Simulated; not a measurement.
HAlCl, SMILES `[AlH-][Cl]` (charge -1, multiplicity 3).

Z-matrix (Å, degrees):
```
Al
H 1 1.6191
Cl 1 2.2337 2 113.55
```
Charge -1, spin multiplicity 3.

Give the CASSCF energy and the corrected energy for frozen-core SC-NEVPT2@CASSCF(2e,2o)/aug-cc-pVTZ // PBE0-D3(BJ)/def2-TZVPD.


```
Quantity                    Value
-------------------  ------------
CASSCF energy        -702.0706 Ha
corrected energy     -702.3305 Ha
```
